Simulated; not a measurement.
Reactions of C2H7NO2Si, SMILES `C[SiH](O)C(N)=O`.

Program: an electronic-structure code. Geometries: PBE0-D4/def2-TZVP. ΔE: electronic, gas phase. CCSD(T)/CBS adds triple-zeta CCSD(T) − MP2 to the extrapolated MP2 energy (def2 sets, frozen cores). This one scheme is used for every species. For Ge outer-core shells are correlated without core-valence functions, which leaves a few kJ/mol of doubt a bond. Scalar relativity is left out up to krypton. One conformer a species, not always the lowest.

| reaction | MP2/CBS(def2) (kJ/mol) |
| --- | --- |
| `C[SiH](O)C(N)=O` + `[OH][GeH3]` → `N[C](=O)[GeH2][OH]` + `C[SiH2]O` | 9 |
| `C[SiH](O)C(N)=O` + HCl → `C[SiH](O)Cl` + `NC=O` | -124 |
| `C[SiH](O)C(N)=O` + H₂ → `C[SiH](O)C=O` + NH₃ | 32 |
| `C[SiH](O)C(N)=O` → `N[SiH](C=O)CO` | 221 |
| `C[SiH](O)C(N)=O` + `N[SiH](O)F` → `C[Si@H](O)N[Si@@H](O)F` + `NC=O` | -89 |
| `C[SiH](O)C(N)=O` + `NN[SiH3]` → `C[SiH](N)O` + `NC(=O)N[SiH3]` | -280 |
| `C[SiH](O)C(N)=O` → `CC(N)=O` + `O[SiH]` | 222 |
| `C[SiH](O)C(N)=O` + `S[SiH2]CCl` → `C[SiH](O)S` + `NC(=O)[SiH2]CCl` | -2 |
| `C[SiH](O)C(N)=O` + H₂ → `C[SiH2]C(N)=O` + H₂O | 86 |
| `C[SiH](O)C(N)=O` + H₂ → `NC=O` + `C[SiH2]O` | -16 |

(1) Give the CCSD(T)/CBS values in the same order. (Best estimate.)

Largest T1 diagnostic: 0.016, for `O[SiH]`.

## Answers

(1) The calculation gave: 11, -117, 24, 210, -86, -269, 206, -1, 81, -19 kJ/mol.

Wall times of runs on species here (2 to 15 atoms): PBE0-D4/def2-TZVP relaxation (23 runs), 0.15 to 76 s each on 2 to 4 threads, plus one NVIDIA H100 GPU for 4 of the runs; PBE0-D4/def2-TZVP vibrational analysis (18 runs), 0.15 s to 2.7 min each on 2 to 4 threads. They ran on various AMD EPYC, Arm Neoverse and Intel Xeon processors (where recorded). Some hosts and some GPUs were shared, so the times are rough. The program was a development build.
